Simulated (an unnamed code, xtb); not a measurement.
**Relative energy of two structures of C3H8B2O**

Structure I is `B[C@@H]1CO[C@H]1B`, a singlet and structure II is a singlet given by its coordinates. Both are isolated molecules in the gas phase, relaxed with B3LYP-D3(BJ)/def2-SVP; the shapes shown needn't be the lowest conformers.

I (Å):

```xyz
14

C    -0.1065   -0.1149   -0.2097
C     0.4608    0.6315    1.0095
C    -1.0012    1.2472   -0.3374
B    -1.3923   -0.9482   -0.0752
B    -0.3085    1.5837   -1.6663
O    -0.4757    1.7141    0.8999
H    -1.9079   -1.0817    1.0059
H    -1.9157   -1.3842   -1.0692
H     0.5722   -0.3310   -1.0540
H     0.3573    0.1004    1.9705
H     1.5030    0.9747    0.8914
H    -2.1031    1.1088   -0.3219
H     0.7289    2.1932   -1.6659
H    -0.7765    1.1273   -2.6780
```

II (Å):

```xyz
14

C     1.9987    0.6213    0.1020
C     1.1733    1.5377    0.9875
C     0.5345    0.2868   -0.5921
B     1.7616   -0.8653   -0.0403
B    -0.0055   -1.2698   -0.2652
O    -0.0625    1.1499    0.3852
H     0.9932   -1.5488    0.7426
H     2.4073   -1.4814   -0.8392
H     2.8104    1.0427   -0.4984
H     1.3782    2.6126    0.8348
H     1.1999    1.3217    2.0697
H     0.3936    0.5952   -1.6373
H    -0.9518   -1.1764    0.4710
H     0.0143   -2.1594   -1.0756
```

Close contacts (Å): C1–C2 1.52, C1–C3 1.65, C1–B4 1.51, C2–O6 1.43, C3–B4 1.77, C3–B5 1.68, C3–O6 1.43, B4–B5 1.83, C1–H9 1.09, C2–H10 1.10, C2–H11 1.10, C3–H12 1.10, B4–H7 1.29, B4–H8 1.20, B5–H7 1.45, B5–H13 1.20, B5–H14 1.20.

Problem. Estimate E(II) − E(I) at the level CCSD(T)/def2-SVP + ΔMP2/def2-TZVPP.

Solution. Calculated at CCSD(T)/def2-SVP + ΔMP2/def2-TZVPP: E(II) − E(I) = −2.6 kcal/mol, so structure II lies lower.

How the difference moves with the method:

```tsv
level	geometry	E(II) − E(I) (kcal/mol)	departure from the last row (kcal/mol)	job, with rough time for the two
B3LYP-D3(BJ)/def2-SVP	B3LYP-D3(BJ)/def2-SVP	−1.5	+1.1	optimisation, 1.9 min
HF/def2-SVP	B3LYP-D3(BJ)/def2-SVP	+10.3	+12.8	part of the CCSD(T) run
MP2/def2-SVP	B3LYP-D3(BJ)/def2-SVP	−4.6	−2.1	part of the CCSD(T) run
CCSD(T)/def2-SVP	B3LYP-D3(BJ)/def2-SVP	−3.5	−0.9	single point
CCSD(T)/def2-SVP + ΔMP2/def2-TZVPP	B3LYP-D3(BJ)/def2-SVP	−2.6		single point, 41 s
```

HF/def2-SVP puts the two in the other order. The largest departure from CCSD(T)/def2-SVP + ΔMP2/def2-TZVPP is that of HF/def2-SVP, 12.8 kcal/mol. Levels run at GFN2-xTB geometries aren't shown. The last row adds to CCSD(T) the change of the MP2 difference between the two basis sets, here +0.9 kcal/mol.

With thermal terms from frequencies at re-optimised GFN2-xTB minima (ideal gas, soft modes damped towards free rotors, one conformer each, 298.15 K, 1 atm): on the last row, ΔE + ΔZPE = −3.0, ΔH = −2.7, ΔG = −3.5 kcal/mol.

The correlated steps freeze 6 core orbitals. Mirror images aren't counted in ΔG. Codes used: unnamed code, xtb 6.7.1; the last row on 2 threads of Intel(R) Xeon(R) 6975P-C (Granite Rapids) on a shared host.

Wall times with 14 atoms in the input: unnamed code (10 runs), 0.24 to 85 s each. They ran on 2 threads of Intel Xeon 6975P-C (Granite Rapids). Each time covers all that its run computed. The machines were shared, and the unnamed code was a development build.
